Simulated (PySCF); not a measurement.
**Calculated NMR data**

A single conformation, relativity neglected, isolated molecule, one averaged value for each set of equivalent atoms. Coordinates at the GFN2-xTB level; spin–spin couplings from B3LYP/pcJ-1; σ from GIAO-PBE0/pcSseg-1; PySCF.

Scale: TMS for 1H (σref 31.72), 13C (σref 186.93) (reference shieldings calculated alike). Multiplet labels drop J under 1 Hz and among equivalent protons, and merge close values. Unscaled 3J(H,H) run several per cent high. Splittings of carbon signals by F and P are missing where no couplings were computed. Where no couplings were computed, multiplicities follow the n + 1 count of equivalent neighbours, and m marks all less simple cases (inequivalent or close neighbours, rings, F or P nearby). Acid and N–H amide carbonyl carbons lie up to 10 ppm further downfield in solution (hydrogen bonding). Shifts are as computed. Against solution values, carbons near 30 ppm lie about +3 ppm off and those near 130 ppm about +5 ppm; carbons on Cl a further +6 ppm. Of 1211 compounds with measured shifts, 218 miss one by over three times the rms of a fit or turn the order of signals round; such compounds aren't used in these exercises. For the larger molecules the spin–dipole term is left out of H,H and C,H couplings. Carbons bonded to Cl come out too deshielded. OH and NH positions are gas-phase values without hydrogen bonding to other molecules.

Compound 1 (C5H9NO2). 1H NMR (500 MHz, computed): δ 9.81 (d, 1H), 6.18 (br, 1H), 3.06 (d, 3H), 2.93 (m, 1H), 1.52 (d, 3H). 13C{1H} NMR (computed): δ 214.3, 166.0, 55.5, 27.3, 12.1. Structure: SMILES CNC(=O)[C@@H](C)C=O.

Compound 2 (C2H2N2). 1H NMR (500 MHz, computed): δ 8.24 (m, 1H), 8.04 (m, 1H). 13C{1H} NMR (computed): δ 176.5 (CH2), 114.4 (C). Structure: `InChI=1S/C2H2N2/c1-4-2-3/h1H2`.

Compound 3 (C7H6ClF). 1H NMR (500 MHz, computed): δ 7.38 (m, 1H), 7.30 (m, 1H), 7.30 (m, 1H), 2.52 (s, 3H). 13C{1H} NMR (computed): δ 168.8 (C), 145.5 (C), 132.7 (CH), 132.5 (C), 130.1 (CH), 120.0 (CH), 23.7 (CH3). Structure: `Cc1cccc(F)c1Cl`.

Compound 4 (C5H8). 1H NMR (500 MHz, computed): δ 5.98 (ddt, J = 17.6, 11.2, 8.0 Hz, 2H), 5.42 (dt, J = 17.6, 1.6 Hz, 2H), 5.28 (dt, J = 11.2, 1.2 Hz, 2H), 2.91 (t of quint, J = 8.0, 1.4 Hz, 2H). 13C{1H} NMR (computed): δ 146.9, 122.0, 47.2. Structure: SMILES C=CCC=C.

Wall time of the runs: B3LYP/pcJ-1 indirect spin-spin coupling (2 runs, 6 to 13 atoms), 8.3 to 22 s each; PBE0/pcSseg-1 NMR shielding (4 runs, 6 to 17 atoms), 5.5 to 32 s each. They ran on one thread (processor not recorded). The times give a sense of scale, and aren't a controlled comparison.
